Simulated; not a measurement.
Consider the hydrogenolysis of a C–C bond: `CCCCCSC` + H₂ → `CCCCSC` + CH₄.

Calculated with an electronic-structure code (gas phase, PBE0-D4/def2-TZVP geometries, no zero-point term in ΔE). CBS: MP2 limit from def2 TZ/QZ plus the TZ coupled-cluster correction, frozen cores. This one scheme is used for every species. Functionals use def2-TZVPP. B3LYP here is the variant with VWN-RPA as its local correlation; programs differ in this. One conformer a species, not always the lowest.

```csv
species,B3LYP-D4 energy (Eh)
`CCCCCSC`,-635.42209
H₂,-1.18011
`CCCCSC`,-596.08983
CH₄,-40.54051
```

**Question.** Work out ΔE.

**Answer.** ΔE = (-596.08983) + (-40.54051) − (-635.42209) − (-1.18011) = -0.02814 Eh = -17.7 kcal/mol. CCSD(T)/CBS gives -16.5 kcal/mol.

Largest T1 diagnostic among the species: 0.009.

Leaving LDA and LC-ωPBE aside and taking each functional with its dispersion term where it has one, the values, not all of them listed here, spread over 3.4 kcal/mol, from B2PLYP to revPBE-D4. LDA lies +2.7 kcal/mol from PBE without D4. The D4 term adds +2.4 kcal/mol with B3LYP and +1.4 kcal/mol with PBE0; it sums over pairs of atoms, weighted by their polarisabilities, and B3LYP, whose exchange is more repulsive, gets the larger term.

Wall times of runs on species here (2 to 21 atoms): PBE0-D4/def2-TZVP vibrational analysis (2 runs), 0.15 to 1.7 s each on 2 threads; PBE0-D4/def2-TZVP relaxation (4 runs), 0.15 to 40 s each on 2 threads, plus one NVIDIA H100 GPU for 2 of the runs. The processor was AMD EPYC 7R13 (where recorded). Some hosts and some GPUs were shared, and the program was a development build.
